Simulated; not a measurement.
Reactions of `[SiH3]C=[CH][GaH2]`.

Calculated with an electronic-structure code (gas phase, PBE0-D4/def2-TZVP geometries, no zero-point term in ΔE). CCSD(T)/CBS is the MP2 limit (def2-TZVPP, def2-QZVPP) plus CCSD(T) − MP2 in def2-TZVPP, frozen cores. This one scheme is used for every species, atoms too. Double bonds are as drawn, so ΔE can hold a change between cis and trans. Functionals use def2-TZVPP. No spin–orbit coupling; open shells (•) take unrestricted orbitals. Spin–orbit coupling would lower the free atoms: a little for C, Si; clearly for Ga. Bonds to Ga are less sure, by a few kJ/mol each and by 10 to 20 or more in all where they break to atoms, as the def2 sets lack core-valence functions. Scalar relativity is left out up to krypton. Each species was taken in one conformer, which may not be the lowest.

```
                                                                                    reaction  MP2/CBS(def2) (kcal/mol)  ωB97M-V (kcal/mol)  HF/CBS(def2) (kcal/mol)  CCSD/CBS(def2) (kcal/mol)  CCSD(T)/CBS(def2) (kcal/mol)
                                              `[SiH3]/C=[CH]\[GaH2]` → `C1[CH2][GaH][SiH2]1`                     -11.6               -10.4                     -2.6                       -9.6                          -9.7
   `[SiH3]/C=[CH]\[GaH2]` + `O/C(Cl)=C/[SiH3]` → `O/C(Cl)=[CH]/[GaH2]` + `[SiH3]/C=C/[SiH3]`                      -2.5                -2.1                     -6.0                       -2.7                          -2.3
                               `[SiH3]/C=[CH]\[GaH2]` + `OCS` → `[SiH3]OCS` + `C=[CH][GaH2]`                     -22.0               -21.8                    -29.5                      -22.5                         -21.5
`[SiH3]/C=[CH]\[GaH2]` + `[NH2][AlH][CH2][SiH3]` → `[NH2][AlH][GaH2]` + `[SiH3]/C=C/C[SiH3]`                       7.1                 5.2                     -0.4                        4.5                           5.4
                                         `[SiH3]/C=[CH]\[GaH2]` + H₂ → `C=[CH][GaH2]` + SiH₄                      -3.9                -6.1                    -15.3                       -7.0                          -5.4
                             `[SiH3]/C=[CH]\[GaH2]` + `OBCl` → `[SiH3]OBCl` + `C=[CH][GaH2]`                     -21.2               -20.6                    -29.4                      -22.0                         -20.8
               `[SiH3]/C=[CH]\[GaH2]` + `BC(F)[SiH3]` → `FC([SiH3])B[SiH3]` + `C=[CH][GaH2]`                       3.7                 2.5                      3.7                        2.7                           2.5
                                            `[SiH3]/C=[CH]\[GaH2]` → 2 C• + Ga• + 7 H• + Si•                     862.0               857.7                    643.5                      848.6                         859.6
                                           `[SiH3]/C=[CH]\[GaH2]` → `[SiH3][CH]1[CH2][GaH]1`                       4.8                 5.0                     16.4                        6.5                           4.6
                              `[SiH3]/C=[CH]\[GaH2]` + `N#CO` → `N#C[O][GaH2]` + `C=C[SiH3]`                     -25.6               -26.1                    -34.6                      -26.2                         -25.3
```

Largest T1 diagnostic: 0.017, for `[SiH3][CH]1[CH2][GaH]1`.

Wall times of runs on species here (2 to 15 atoms): PBE0-D4/def2-TZVPP single point (21 runs), 0.05 to 5.5 s each on 2 to 4 threads; B97M-V/def2-TZVPP single point (16 runs), 0.15 to 13 s each on 2 to 4 threads; CCSD(T)/def2-QZVPP single point (6 runs), 0.15 s to 4.8 min each on 2 threads, plus one NVIDIA H100 GPU for 3 of the runs; MP2/def2-QZVPP single point (15 runs), 7.5 to 46 s each on 2 to 4 threads; CCSD(T)/def2-TZVPP single point (21 runs), 0.1 s to 20 min each on 2 to 4 threads, plus one NVIDIA H100 GPU for 2 of the runs; PBE0-D4/def2-TZVP vibrational analysis (16 runs), 0.15 s to 3.2 min each on 2 to 4 threads, plus one NVIDIA H100 GPU for one of the runs. They ran on various AMD EPYC, Arm Neoverse and Intel Xeon processors (where recorded). Some hosts and some GPUs were shared with other jobs. The program was a development build.
